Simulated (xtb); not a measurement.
xtb input (GFN2-xTB):

```bash
xtb mol.xyz --gfn 2 --ohess tight --chrg -1 --uhf 0
```
mol.xyz:
```
5

Al     0.09849744    -0.50159068     0.03328963
O      1.23759436     0.17549526    -1.05565151
H      1.72660083     0.62435580    -1.66858173
O     -1.20346978    -0.24801663     1.08560751
H     -1.93324105    -0.07490523     1.62005649
```

Output:

```
           -------------------------------------------------
          |                Calculation Setup                |
           -------------------------------------------------

           -------------------------------------------------
          |                 G F N 2 - x T B                 |
           -------------------------------------------------

        Reference                      10.1021/acs.jctc.8b01176
      * Hamiltonian:
        H0-scaling (s, p, d)           1.850000    2.230000    2.230000
        zeta-weighting                 0.500000
      * Dispersion:
        s8                             2.700000
        a1                             0.520000
        a2                             5.000000
        s9                             5.000000
      * Repulsion:
        kExp                           1.500000    1.000000
        rExp                           1.000000
      * Coulomb:
        alpha                          2.000000
        third order                    shell-resolved
        anisotropic                    true
        a3                             3.000000
        a5                             4.000000
        cn-shift                       1.200000
        cn-exp                         4.000000
        max-rad                        5.000000

          ...................................................
          :                      SETUP                      :
          :.................................................:
          :  # basis functions                  20          :
          :  # atomic orbitals                  19          :
          :  # shells                            9          :
          :  # electrons                        18          :
          :  max. iterations                   250          :
          :  Hamiltonian                  GFN2-xTB          :
          :  restarted?                      false          :
          :  GBSA solvation                  false          :
          :  PC potential                    false          :
          :  electronic temp.          300.0000000     K    :
          :  accuracy                    1.0000000          :
          :  -> integral cutoff          0.2500000E+02      :
          :  -> integral neglect         0.1000000E-07      :
          :  -> SCF convergence          0.1000000E-05 Eh   :
          :  -> wf. convergence          0.1000000E-03 e    :
          :  Broyden damping             0.4000000          :
          :  net charge                         -1          :
          :  unpaired electrons                  0          :
          ...................................................

 iter      E             dE          RMSdq      gap      omega  full diag
   1    -10.4315299 -0.104315E+02  0.849E+00    3.04       0.0  T
   2    -10.5089684 -0.774385E-01  0.104E+01    3.03       1.0  T
   3    -10.5133309 -0.436252E-02  0.837E+00    3.05       1.0  T
   4    -10.5067687  0.656217E-02  0.621E+00    2.94       1.0  T
   5    -10.5145101 -0.774141E-02  0.243E+00    2.87       1.0  T
   6    -10.5147431 -0.233027E-03  0.209E+00    2.88       1.0  T
[...]
  q+dip:       -1.106      -0.460       1.506       2.311       0.396      -0.400
   full:       -0.461      -0.220       0.597       0.923       0.185      -0.135

           -------------------------------------------------
          |                Geometry Summary                 |
           -------------------------------------------------

      molecular mass/u    :       60.9962299
   center of mass at/Å    :       -0.0147060      -0.0054103       0.0028914
  moments of inertia/u·Å² :        0.1294612E-03   0.1162180E+03   0.1162181E+03
rotational constants/cm⁻¹ :        0.1302138E+06   0.1450519E+00   0.1450517E+00

 * 4 selected distances

     #   Z          #   Z                                           value/Å
     1  13 Al       2   8 O                                       1.7768424
     2   8 O        3   1 H                                       0.9679016 (min)
     1  13 Al       4   8 O                                       1.7769145 (max)
     4   8 O        5   1 H                                       0.9681395

 * 2 distinct bonds (by element types)

   Z      Z             #   av. dist./Å        max./Å        min./Å
   1 H    8 O           2     0.9680206     0.9681395     0.9679016
   8 O   13 Al          2     1.7768784     1.7769145     1.7768424

           -------------------------------------------------
          |               Frequency Printout                |
           -------------------------------------------------
 vibrational frequencies (cm⁻¹)
eigval :        0.00     0.00     0.00     0.00     0.00   120.51
eigval :      120.68   482.98   590.64   590.74   605.32   605.40
eigval :      632.04  3200.52  3238.87
 reduced masses (amu)
   1: 20.35   2: 20.36   3: 20.36   4: 14.05   5: 14.04   6: 20.69   7: 20.68   8: 15.19
   9:  2.96  10:  2.96  11:  2.97  12:  2.95  13: 21.72  14:  1.88  15:  1.82
 IR intensities (km·mol⁻¹)
   1: 15.94   2: 15.99   3: 16.01   4:  0.01   5:  0.00   6:  0.56   7:  0.54   8:  0.00
   9:  0.88  10:  0.90  11:179.51  12:179.17  13:396.93  14:******  15:  5.47
 Raman intensities (Ä⁴*amu⁻¹)
   1:  0.00   2:  0.00   3:  0.00   4:  0.00   5:  0.00   6:  0.00   7:  0.00   8:  0.00
   9:  0.00  10:  0.00  11:  0.00  12:  0.00  13:  0.00  14:  0.00  15:  0.00
 output can be read by thermo (or use thermo option).
 writing <g98.out> molden fake output.
 recommended (thermochemical) frequency scaling factor: 1.0
           -------------------------------------------------
          |             Thermodynamic Functions             |
           -------------------------------------------------

din symmetry found (for desy threshold:  0.10E+00) used in thermo

          ...................................................
Note: The following floating-point exceptions are signalling: IEEE_UNDERFLOW_FLAG IEEE_DENORMAL
normal termination of xtb
          :                      SETUP                      :
          :.................................................:
          :  # frequencies                          10      :
          :  # imaginary freq.                       0      :
          :  linear?                              true      :
          :  only rotor calc.                    false      :
          :  symmetry                              din      :
          :  rotational number                       2      :
          :  scaling factor                  1.0000000      :
          :  rotor cutoff                   50.0000000 cm⁻¹ :
          :  imag. cutoff                  -20.0000000 cm⁻¹ :
          :.................................................:

    mode    ω/cm⁻¹     T·S(HO)/kcal·mol⁻¹    T·S(FR)/kcal·mol⁻¹   T·S(vib)
   ------------------------------------------------------------------------
       1    120.51    -0.92194 ( 97.12%)    -0.79541 (  2.88%)    -0.91829
       2    120.68    -0.92113 ( 97.14%)    -0.79500 (  2.86%)    -0.91752
   ------------------------------------------------------------------------

   temp. (K)  partition function   enthalpy   heat capacity  entropy
                                   cal/mol     cal/K/mol   cal/K/mol   J/K/mol
 298.15  VIB   7.52                 1516.381     10.207      9.071
         ROT   714.                  592.502      1.987     15.046
         INT  0.537E+04             2108.883     12.195     24.117
         TR   0.461E+27             1481.254      4.968     38.227
         TOT                        3590.1368    17.1627    62.3438   260.8466

       T/K    H(0)-H(T)+PV         H(T)/Eh          T*S/Eh         G(T)/Eh
   ------------------------------------------------------------------------
    298.15    0.572125E-02    0.289305E-01    0.296216E-01   -0.691043E-03
   ------------------------------------------------------------------------

         :::::::::::::::::::::::::::::::::::::::::::::::::::::
         ::                  THERMODYNAMIC                  ::
         :::::::::::::::::::::::::::::::::::::::::::::::::::::
         :: total free energy         -10.453758357692 Eh   ::
         ::.................................................::
         :: total energy              -10.453067314943 Eh   ::
         :: zero point energy           0.023209281826 Eh   ::
         :: G(RRHO) w/o ZPVE           -0.023900324576 Eh   ::
         :: G(RRHO) contrib.           -0.000691042749 Eh   ::
         :::::::::::::::::::::::::::::::::::::::::::::::::::::

optimized geometry written to: xtbopt.xyz

           -------------------------------------------------
          | TOTAL ENERGY              -10.453067314943 Eh   |
          | TOTAL ENTHALPY            -10.424136785972 Eh   |
          | TOTAL FREE ENERGY         -10.453758357692 Eh   |
          | GRADIENT NORM               0.000538674355 Eh/α |
          | HOMO-LUMO GAP               2.958308421863 eV   |
           -------------------------------------------------

------------------------------------------------------------------------
------------------------------------------------------------------------
 total:
 SCF:
 ANC optimizer:
 analytical hessian:
```
